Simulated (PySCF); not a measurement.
Structure problem from calculated spectra and properties.

Formula: C2H12OSSi4.

| Property | Result |
| --- | --- |
| Dipole | 3.94 D [PBE0/pcSseg-1] |
| Rotational structure | rotational constants A, B, C: 0.819, 0.653, 0.447 GHz [GFN2-xTB] |
| 1H NMR | chemical shifts (computed TMS as zero) by class: 12.22 (1 H), 5.73 (1 H), 5.53 (1 H), 4.41 (1 H), 4.40 (1 H), 4.19 (1 H), 4.16 (1 H), 3.09 (1 H), 0.20 (1 H), 0.10 (3 H) ppm [GIAO PBE0/pcSseg-1] |
| 13C NMR | chemical shifts (computed TMS as zero) by class: 254.7 (1 C), -8.3 (1 C) ppm [GIAO PBE0/pcSseg-1] |
| NMR, other nuclei | isotropic shieldings of nuclei other than C and H, by class: -531 (1 O), 411 (1 Si), 419 (1 Si), 420 (1 Si), 500 (1 Si), 732 (1 S) ppm [GIAO PBE0/pcSseg-1] |

Gas-phase values; electronic properties from PySCF, density fitting. Levels stand in brackets. Geometry: GFN2-xTB, one conformer, isolated molecule. NMR classes are plain means over equivalent atoms (diastereotopic ones count apart unless rotation or inversion swaps them), as if these changed places fast.

Question: Propose a structure and show how it fits.

Answer: Numbering: `[CH3:1][SiH2:2][Si@H:3]([SiH2:4][SH:5])[SiH2:6][CH:7]=[O:8]`. Its formula, C2H12OSSi4, gives 1 degree of unsaturation: 0 rings and 1 π bond in the structure found. 2 carbons fall into 2 classes; from least to most shielded: carbonyl carbon [C7] (254.7 ppm), Si-methyl carbon [C1] (-8.3 ppm). Hydrogen classes from least to most shielded: 1 H on a carbonyl carbon, C7 (12.22 ppm), 1 H on an SiH2 silicon, Si4 (5.73 ppm), 1 H on an SiH2 silicon, Si4 (5.53 ppm), 1 H on an SiH2 silicon, Si6 (4.41 ppm), 1 H on an SiH2 silicon, Si2 (4.40 ppm), 1 H on an SiH2 silicon, Si6 (4.19 ppm), 1 H on an SiH2 silicon, Si2 (4.16 ppm), 1 H on an SiH silicon, Si3 (3.09 ppm), 1 H on a sulfur bonded to Si and H, S5 (0.20 ppm), 3 H on an Si-methyl carbon, C1 (0.10 ppm, a mean of values up to 0.6 ppm apart in this geometry). The other shieldings belong to: -531 ppm, carbonyl oxygen [O8]; 411 ppm, SiH2 silicon [Si4]; 419 ppm, SiH2 silicon [Si6]; 420 ppm, SiH2 silicon [Si2]; 500 ppm, SiH silicon [Si3]; 732 ppm, sulfur bonded to Si and H [S5]. The optimised geometry has point group C1 and is an asymmetric top. Structure: `C[SiH2][Si@H]([SiH2]S)[SiH2]C=O`. Computed isomers that give other values at the same levels: `CC(=O)[SiH2][Si@H]([SiH3])S[SiH3]` (13C chemical shifts (computed TMS as zero) by class: 255.1 (1 C), 42.4 (1 C) ppm); `O=C([SiH3])[SiH2][C@@H]([SiH3])S[SiH3]` (13C chemical shifts (computed TMS as zero) by class: 314.2 (1 C), 0.8 (1 C) ppm); `CS[SiH2][Si@@H](C=O)[SiH2][SiH3]` (13C chemical shifts (computed TMS as zero) by class: 256.0 (1 C), 19.2 (1 C) ppm). The assignments are read from this structure; whether some other isomer fits the data as well wasn't checked. The mirror image fits equally.

Timing: 4 timed runs behind this (PBE0/pcSseg-1 NMR shielding; inputs of 20 atoms) took 62 s to 1.9 min of wall time each, on one thread of Arm Neoverse N1 or Arm Neoverse V2. The hosts were shared with other jobs.
